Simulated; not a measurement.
Values are calculated unless marked as measured or tabulated.
F I, configuration [He] 2s2 2p5.

Code: a radial shooting solver on a logarithmic mesh with Libxc functionals. Model: scalar-relativistic Kohn-Sham, PBE, spin-polarised, spherical densities, finite nucleus; open shells are filled with parallel spins first; Fermi nuclear charge, rms radius 2.8976 fm.

Energy parts (hartree):
part                      energy
total                  -99.75930
kinetic                 99.67829
electron-nucleus      -238.89478
Hartree                 49.68911
exchange-correlation   -10.23192

Orbitals (lengths in bohr, moments of r in powers of bohr; r(max) is where P^2 peaks):
| orbital | occ. | eigenvalue (hartree) | <1/r> | <r^4> | r(max) | <r> |
|---|---|---|---|---|---|---|
| 1s up | 1 | -24.38750 | 8.628 | 0.004622 | 0.1144 | 0.1764 |
| 1s down | 1 | -24.36145 | 8.634 | 0.004599 | 0.1143 | 0.1762 |
| 2s up | 1 | -1.12716 | 1.467 | 2.980 | 0.7624 | 0.9984 |
| 2s down | 1 | -1.06449 | 1.451 | 3.171 | 0.7664 | 1.010 |
| 2p up | 3 | -0.43562 | 1.284 | 6.878 | 0.7029 | 1.089 |
| 2p down | 2 | -0.37577 | 1.255 | 8.353 | 0.7119 | 1.127 |

The highest occupied level is 2p down at -10.225 eV. For comparison, the ionisation energy in NIST's Atomic Spectra Database is 17.423 eV (measured). In exact Kohn-Sham theory the highest level is minus the ionisation energy, but local and semilocal functionals leave it too shallow, through self-interaction and a potential that decays too fast; potentials with the right tail come closer.

Time and hardware: the run behind this took 0.13 s (wall time) on one thread of Arm Neoverse N1. The host was shared with other jobs.
